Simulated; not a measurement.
Correlation energies from several functionals, in hartree. Species: F2+ [He] 2s2 2p3; Pb3+ [Xe] 4f14 5d10 6s1; Hs2+ [Rn] 5f14 6d5 7s1; Am [Rn] 5f7 7s2. Method: non-relativistic Kohn-Sham, PBE, spin-polarised, spherical densities, point nucleus; computed with a radial shooting solver on a logarithmic mesh with Libxc functionals. Every spin shell is full or empty, so the densities are truly spherical. Functionals are evaluated on that one density, not self-consistently.

functional       F2+     Pb3+     Hs2+       Am
PW92        -0.48652  -8.4093  -11.560  -10.017
VWN5        -0.48934  -8.4437  -11.605  -10.056
PZ          -0.47839  -8.4161  -11.570  -10.021
Wigner      -0.27791  -4.2861  -5.6358  -5.0428
Chachiyo    -0.47055  -8.3196  -11.443  -9.9052
P86         -0.21431  -5.5539  -7.8109  -6.7025
PW91        -0.21806  -5.3119  -7.4766  -6.3962
AM05        -0.43483  -7.9326  -10.971  -9.4709
OP (B88)    -0.22042  -4.2827  -5.8077  -5.0639
revTPSS     -0.20707  -4.9845  -7.0273  -6.0185
r2SCAN      -0.19733  -4.9813  -7.0469  -6.0531
B95         -0.22197  -6.1610  -8.7544  -7.4560

Timing: 4 timed runs behind this needed 0.11 to 0.4 s of wall time each, on one thread (processor not recorded).
